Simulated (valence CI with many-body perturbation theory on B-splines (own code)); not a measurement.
# E1 line list for Bh⁹¹⁺

Method: relativistic CI+MBPT: six valence electrons over a frozen Dirac-Fock core [Ne], a basis of 9 s, 9 p, 8 d, 6 f, 3 g, 1 h functions for each j, with the one-electron correlation potential Σ1, the two-electron term Σ2, the three-electron term Σ3, Breit, model QED; selected CI, second order for the rest, scaled by the run's own slope (own B-spline code, finite nucleus).

The last digits are not significant, and no measured levels were compared; by estimate large intervals hold to a few tenths of a per cent, small ones and those within an open d or f shell to about a per cent. Among the levels kept, up to 1500 cm⁻¹ of a level comes from second order outside the variational space, and about a tenth of that is noise between levels of different J, which matters for small intervals.

Lines 101 to 150 of 181 in falling wavelength, among levels below 228.65 Ry, chosen from the strongest by gf and those to the six lowest levels. Wavelengths and rates use the calculated energies. Electric multipoles are in the length gauge with retardation, E1 and E2 with the static RPA response of the core. Weak lines are less certain than strong ones. Lines between different terms over intervals too small for the method are left out, as are lines whose strength nearly cancels.

Levels are named by their leading jj configuration (3d3/2^4 stands for four electrons in 3d with j = 3/2), which in mixed levels can hold well under half, so a name can repeat and another be missing. Letters in brackets count levels of one name in rising energy.

| λ vac (nm) | Upper | Lower | A (s⁻¹) | log gf | Branch % |
| --- | --- | --- | --- | --- | --- |
| 1.481 | (3s^2 3p1/2^2 3d3/2 3d5/2) J=3 | (3s^2 3p1/2^2 3p3/2 3d3/2) J=3 | 4.33e+11 | -1.00 | 17.8 |
| 1.476 | (3s^2 3p1/2^2 3p3/2 3d5/2) J=2 | (3s^2 3p1/2^2 3p3/2^2) J=2 | 1.60e+12 | -0.58 | 100.0 |
| 1.461 | (3s^2 3p1/2^2 3d5/2^2) J=2 | (3s^2 3p1/2^2 3p3/2 3d5/2) J=3 | 6.58e+11 | -0.98 | 12.5 |
| 1.457 | (3s^2 3p1/2^2 3d3/2 3d5/2) J=3 | (3s^2 3p1/2^2 3p3/2 3d3/2) J=2 | 1.97e+12 | -0.36 | 80.6 |
| 1.453 | (3s^2 3p1/2^2 3d3/2 3d5/2) J=2 | (3s^2 3p1/2^2 3p3/2 3d3/2) J=1 | 1.55e+12 | -0.61 | 59.5 |
| 1.452 | (3s^2 3p1/2^2 3p3/2 3d5/2) J=1 | (3s^2 3p1/2^2 3p3/2^2) J=0 | 2.46e+12 | -0.63 | 89.2 |
| 1.451 | (3s^2 3p1/2^2 3d3/2 3d5/2) J=2 | (3s^2 3p1/2^2 3p3/2 3d3/2) J=3 | 7.59e+10 | -1.92 | 2.9 |
| 1.443 | (3s^2 3p1/2^2 3d3/2 3d5/2) J=4 | (3s^2 3p1/2^2 3p3/2 3d3/2) J=3 | 2.58e+12 | -0.14 | 98.1 |
| 1.436 | (3s^2 3p1/2^2 3d3/2 3d5/2) J=1 | (3s^2 3p1/2^2 3p3/2 3d3/2) J=0 | 1.31e+12 | -0.91 | 48.4 |
| 1.435 | (3s^2 3p1/2^2 3d3/2 3d5/2) J=1 | (3s^2 3p1/2^2 3p3/2 3d3/2) J=1 | 1.20e+12 | -0.95 | 44.4 |
| 1.431 | (3s^2 3p1/2^2 3p3/2 3d5/2) J=3 | (3s^2 3p1/2^2 3p3/2^2) J=2 | 4.26e+12 | -0.04 | 100.0 |
| 1.428 | (3s^2 3p1/2^2 3d3/2 3d5/2) J=2 | (3s^2 3p1/2^2 3p3/2 3d3/2) J=2 | 9.45e+11 | -0.84 | 36.3 |
| 1.425 | (3s^2 3p1/2^2 3d5/2^2) J=0 | (3s^2 3p1/2^2 3p3/2 3d5/2) J=1 | 5.71e+12 | -0.76 | 100.0 |
| 1.419 | (3s^2 3p1/2^2 3d5/2^2) J=4 | (3s^2 3p1/2^2 3p3/2 3d5/2) J=4 | 1.31e+12 | -0.45 | 27.3 |
| 1.417 | (3s^2 3p1/2^2 3d5/2^2) J=2 | (3s^2 3p1/2^2 3p3/2 3d5/2) J=2 | 3.30e+12 | -0.30 | 62.7 |
| 1.411 | (3s^2 3p1/2^2 3d3/2 3d5/2) J=1 | (3s^2 3p1/2^2 3p3/2 3d3/2) J=2 | 1.57e+11 | -1.85 | 5.8 |
| 1.399 | (3s^2 3p1/2^2 3p3/2 3d5/2) J=1 | (3s^2 3p1/2^2 3p3/2^2) J=2 | 2.96e+11 | -1.58 | 10.7 |
| 0.9520 | (3s^2 3p1/2^2 3d5/2^2) J=4 | (3s^2 3p1/2^2 3p3/2 3d3/2) J=3 | 5.53e+09 | -3.17 | 0.1 |
| 0.9407 | (3s^2 3p1/2^2 3d5/2^2) J=2 | (3s^2 3p1/2^2 3p3/2 3d3/2) J=1 | 6.36e+09 | -3.37 | 0.1 |
| 0.9400 | (3s^2 3p1/2^2 3d5/2^2) J=2 | (3s^2 3p1/2^2 3p3/2 3d3/2) J=3 | 1.46e+09 | -4.02 | 0.0 |
| 0.9301 | (3s^2 3p1/2^2 3d5/2^2) J=2 | (3s^2 3p1/2^2 3p3/2 3d3/2) J=2 | 2.35e+09 | -3.82 | 0.0 |
| 0.9120 | (3s^2 3p1/2^2 3d5/2^2) J=0 | (3s^2 3p1/2^2 3p3/2 3d3/2) J=1 | 3.81e+08 | -5.32 | 0.0 |
| 0.6585 | (3s^2 3p1/2 3p3/2^3) J=1 | (3s^2 3p1/2^2 3p3/2 3d3/2) J=0 | 5.69e+09 | -3.95 | 4.1 |
| 0.6582 | (3s^2 3p1/2 3p3/2^3) J=1 | (3s^2 3p1/2^2 3p3/2 3d3/2) J=1 | 1.09e+10 | -3.67 | 7.9 |
| 0.6538 | (3s^2 3p1/2 3p3/2^3) J=2 | (3s^2 3p1/2^2 3p3/2 3d3/2) J=1 | 3.75e+10 | -2.92 | 27.4 |
| 0.6535 | (3s^2 3p1/2 3p3/2^3) J=2 | (3s^2 3p1/2^2 3p3/2 3d3/2) J=3 | 9.23e+07 | -5.53 | 0.1 |
| 0.6530 | (3s^2 3p1/2 3p3/2^3) J=1 | (3s^2 3p1/2^2 3p3/2 3d3/2) J=2 | 2.13e+07 | -6.39 | 0.0 |
| 0.6487 | (3s^2 3p1/2 3p3/2^3) J=2 | (3s^2 3p1/2^2 3p3/2 3d3/2) J=2 | 3.21e+10 | -2.99 | 23.5 |
| 0.5821 | (3s 3p1/2^2 3p3/2^2 3d3/2) J=4 | (3s^2 3p1/2^2 3p3/2 3d5/2) J=3 | 2.33e+11 | -1.97 | 1.6 |
| 0.5763 | (3s 3p1/2^2 3p3/2^2 3d3/2) J=3 | (3s^2 3p1/2^2 3p3/2 3d5/2) J=2 | 9.27e+10 | -2.49 | 0.6 |
| 0.5733 | (3s 3p1/2^2 3p3/2^2 3d3/2) J=2 [b] | (3s^2 3p1/2^2 3p3/2 3d5/2) J=1 | 1.33e+11 | -2.49 | 0.5 |
| 0.4808 | (3s 3p1/2^2 3p3/2^2 3d3/2) J=2 [a] | (3s^2 3p1/2^2 3p3/2 3d3/2) J=1 | 6.43e+12 | -0.95 | 67.5 |
| 0.4807 | (3s 3p1/2^2 3p3/2^2 3d3/2) J=2 [a] | (3s^2 3p1/2^2 3p3/2 3d3/2) J=3 | 3.86e+10 | -3.17 | 0.4 |
| 0.4799 | (3s 3p1/2^2 3p3/2^2 3d3/2) J=1 [a] | (3s^2 3p1/2^2 3p3/2 3d3/2) J=0 | 7.49e+12 | -1.11 | 57.0 |
| 0.4798 | (3s 3p1/2^2 3p3/2^2 3d3/2) J=1 [a] | (3s^2 3p1/2^2 3p3/2 3d3/2) J=1 | 5.26e+12 | -1.26 | 40.1 |
| 0.4781 | (3s 3p1/2^2 3p3/2^2 3d3/2) J=2 [a] | (3s^2 3p1/2^2 3p3/2 3d3/2) J=2 | 2.96e+12 | -1.29 | 31.1 |
| 0.4777 | (3s 3p1/2^2 3p3/2^2 3d3/2) J=3 | (3s^2 3p1/2^2 3p3/2 3d3/2) J=3 | 7.47e+11 | -1.75 | 5.0 |
| 0.4770 | (3s 3p1/2^2 3p3/2^2 3d3/2) J=1 [a] | (3s^2 3p1/2^2 3p3/2 3d3/2) J=2 | 2.46e+11 | -2.60 | 1.9 |
| 0.4769 | (3s^2 3p1/2 3p3/2^2 3d3/2) J=1 [a] | (3s^2 3p1/2^2 3p3/2^2) J=0 | 2.61e+12 | -1.57 | 33.4 |
| 0.4767 | (3s 3p1/2^2 3p3/2^2 3d3/2) J=4 | (3s^2 3p1/2^2 3p3/2 3d3/2) J=3 | 1.44e+13 | -0.36 | 97.7 |
| 0.4751 | (3s 3p1/2^2 3p3/2^2 3d3/2) J=3 | (3s^2 3p1/2^2 3p3/2 3d3/2) J=2 | 1.41e+13 | -0.48 | 93.5 |
| 0.4739 | (3s 3p1/2^2 3p3/2^3) J=2 | (3s^2 3p1/2^2 3p3/2^2) J=2 | 2.25e+13 | -0.42 | 99.6 |
| 0.4734 | (3s 3p1/2^2 3p3/2^2 3d3/2) J=1 [b] | (3s^2 3p1/2^2 3p3/2 3d3/2) J=0 | 4.74e+11 | -2.32 | 2.5 |
| 0.4733 | (3s 3p1/2^2 3p3/2^2 3d3/2) J=1 [b] | (3s^2 3p1/2^2 3p3/2 3d3/2) J=1 | 8.59e+11 | -2.06 | 4.6 |
| 0.4727 | (3s^2 3p1/2 3p3/2 3d3/2^2) J=2 | (3s^2 3p1/2^2 3p3/2 3d3/2) J=1 | 1.69e+12 | -1.55 | 27.2 |
| 0.4725 | (3s^2 3p1/2 3p3/2 3d3/2^2) J=2 | (3s^2 3p1/2^2 3p3/2 3d3/2) J=3 | 4.49e+11 | -2.12 | 7.2 |
| 0.4721 | (3s^2 3p1/2 3p3/2^2 3d3/2) J=1 [b] | (3s^2 3p1/2^2 3p3/2^2) J=0 | 7.41e+12 | -1.13 | 43.2 |
| 0.4710 | (3s^2 3p1/2 3p3/2^2 3d3/2) J=1 [a] | (3s^2 3p1/2^2 3p3/2^2) J=2 | 5.09e+12 | -1.29 | 65.2 |
| 0.4706 | (3s 3p1/2^2 3p3/2^2 3d3/2) J=1 [b] | (3s^2 3p1/2^2 3p3/2 3d3/2) J=2 | 1.73e+13 | -0.76 | 91.9 |
| 0.4704 | (3s^2 3p1/2 3p3/2 3d3/2^2) J=1 | (3s^2 3p1/2^2 3p3/2 3d3/2) J=0 | 2.01e+12 | -1.70 | 20.9 |

Run time: the run behind this took 5.7 min on one thread of Intel Xeon at 2.3 GHz. The host was shared with other jobs.
